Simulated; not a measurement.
Values are calculated unless marked as measured or tabulated.
Dispersion coefficients C6 (hartree bohr^6) between ground-configuration atoms and ions, from the Casimir-Polder integral (3/pi) of alpha_A(iw) alpha_B(iw). Level of theory: non-relativistic Kohn-Sham, LDA (Slater exchange, Perdew-Wang correlation), spin-polarised, spherical densities, point nucleus; open shells are filled with parallel spins first (spin-orbit coupling, left out, can overturn this in heavy ions) (a radial shooting solver on a logarithmic mesh with Libxc functionals). Response by self-consistent Sternheimer equations with the Hartree and adiabatic LDA kernel. For heavy and open-shell atoms this level of theory can miss by tens of per cent.

C6,H,Ag2+,Pd,Hg3+,N+,No2+,In2+
H,9.820,,,,,,
Ag2+,14.65,30.59,,,,,
Pd,44.05,72.00,203.4,,,,
Hg3+,13.59,30.05,68.14,29.80,,,
N+,8.490,15.67,40.07,15.07,8.416,,
No2+,20.04,42.74,99.13,42.14,21.72,59.81,
In2+,25.14,43.38,117.6,41.49,23.62,59.97,68.73

Static polarisabilities (bohr^3): H (1s1) 6.060, Ag2+ ([Kr] 4d9) 5.949, Pd ([Kr] 4d10) 28.39, Hg3+ ([Xe] 4f14 5d9) 5.180, N+ ([He] 2s2 2p2) 3.890, No2+ ([Rn] 5f14) 7.883, In2+ ([Kr] 4d10 5s1) 14.65. The combination rule 2 Ca Cb / ((alpha_b/alpha_a) Ca + (alpha_a/alpha_b) Cb) gives 15.66 for N+-Ag2+, against 15.67 from the integral.

Time and hardware: 7 timed runs behind this took 0.28 to 3.8 s of wall time each (median 1.3 s), on one thread (processor not recorded).
